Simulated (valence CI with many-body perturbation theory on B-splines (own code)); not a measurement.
# Mc LXXXII: what each term of the Hamiltonian does

Computed by configuration interaction combined with many-body perturbation theory (CI+MBPT): six valence electrons over a frozen Dirac-Fock core [Ar] 3d10, a basis of 9 s, 9 p, 8 d, 6 f, 3 g, 1 h functions for each j, with the one-electron correlation potential Σ1 (screened to all orders), the two-electron term Σ2, the three-electron term Σ3, Breit, model QED; selected single and double excitations, second order for the rest, scaled by the run's own slope (own B-spline code, finite nucleus).

No measured spectrum was set against this ion. As an estimate, large intervals hold to a few tenths of a per cent, small ones and those within an open d or f shell to about a per cent. Among the levels kept, up to 740 cm⁻¹ of a level comes from second order outside the variational space, and about a tenth of that is noise between levels of different J, which matters for small intervals. The start configuration was taken from a lighter ion of the sequence.

Each rung adds one term. CI alone is the Dirac-Coulomb CI over the frozen core; QED comes last and gives the full result, which names the levels. Energies are above (4s^2 4p1/2^2 4p3/2^2) J=2 on the same rung, in Ry.

Levels are named by their leading jj configuration (3d3/2^4 stands for four electrons in 3d with j = 3/2), which in mixed levels can hold well under half, so a name can repeat and another be missing.

```csv
Level,CI alone,+ Σ1,+ Σ2,+ Σ3,+ Breit,Full
(4s^2 4p1/2^2 4p3/2^2) J=0,1.211,1.211,1.200,1.196,1.219,1.219
(4s^2 4p1/2^2 4p3/2 4d3/2) J=2,23.109,23.072,23.043,23.045,23.045,22.876
(4s^2 4p1/2^2 4p3/2 4d3/2) J=0,23.511,23.474,23.443,23.446,23.475,23.306
(4s^2 4p1/2^2 4p3/2 4d3/2) J=1,23.683,23.646,23.605,23.606,23.611,23.442
(4s^2 4p1/2^2 4p3/2 4d3/2) J=3,23.714,23.677,23.645,23.645,23.625,23.457
(4s^2 4p1/2^2 4p3/2 4d5/2) J=4,37.558,37.545,37.514,37.517,37.294,37.152
(4s^2 4p1/2^2 4p3/2 4d5/2) J=2,38.290,38.277,38.216,38.217,38.009,37.867
(4s^2 4p1/2^2 4p3/2 4d5/2) J=3,39.664,39.651,39.545,39.540,39.323,39.181
(4s^2 4p1/2^2 4p3/2 4d5/2) J=1,40.178,40.165,40.076,40.068,39.881,39.739
(4s^2 4p1/2^2 4d3/2^2) J=2,46.683,46.609,46.547,46.550,46.549,46.212
(4s^2 4p1/2^2 4d3/2^2) J=0,47.985,47.911,47.836,47.835,47.869,47.533
(4s^2 4p1/2^2 4d3/2 4d5/2) J=3,61.553,61.506,61.424,61.424,61.200,60.905
(4s^2 4p1/2^2 4d3/2 4d5/2) J=4,61.722,61.680,61.614,61.614,61.358,61.083
(4s^2 4p1/2^2 4d3/2 4d5/2) J=2,62.157,62.110,62.013,62.012,61.796,61.499
(4s^2 4p1/2^2 4d3/2 4d5/2) J=1,62.591,62.541,62.427,62.427,62.247,61.937
(4s^2 4p1/2^2 4p3/2 4f5/2) J=3,63.536,63.510,63.415,63.384,63.096,62.899
(4s^2 4p1/2^2 4p3/2 4f5/2) J=2,63.922,63.896,63.803,63.769,63.486,63.293
(4s^2 4p1/2^2 4p3/2 4f5/2) J=1,64.107,64.084,64.000,63.964,63.694,63.513
(4s^2 4p1/2^2 4p3/2 4f5/2) J=4,64.912,64.882,64.758,64.720,64.409,64.196
```

(1) How does the ionisation energy move along the ladder, and which term matters most?

Results:

(1) CI alone 6986.2, + Σ1 6988.0, + Σ2 6989.2, + Σ3 6988.4, + Breit 6981.0, + QED 6979.0 eV. The largest step is Breit, -7.4 eV.

Timing: the calculation behind this took 9.6 min of wall time on one thread of Intel Xeon at 2.3 GHz. The host was shared with other jobs, which can slow a run.
